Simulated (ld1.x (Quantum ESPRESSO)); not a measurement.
**Pseudopotential generation for W (Z = 74): RRKJ, PBE, scalar-relativistic.**

W, norm-conserving RRKJ (Kleinman–Bylander form), made with ld1.x (Quantum ESPRESSO) 7.5 (PBE, scalar-relativistic). Core [Xe], reference 4f14 5d4 6s0 6p0 (charge +2). Waves: 6s (bound, empty): rc 2.55 bohr; 6p (bound, empty): rc 2.50 bohr; 5d (bound): rc 2.45 bohr; 4f (bound): rc 0.75 bohr. Local part: all-electron potential smoothed inside 1.00 bohr (lloc = -1). Core correction: Bessel-smoothed model core, default radius (core density twice the valence density).

(1) Does the generator finish with these settings?

## Answers

(1) No. ld1.x (Quantum ESPRESSO) 7.5 stopped with "compute_chi: n is too large": the Bessel-function wave could not be built (negative determinant in compute_phi), and the routine for χ then failed on it.

The run behind this lasted 0.12 s of wall time on one thread (processor not recorded).
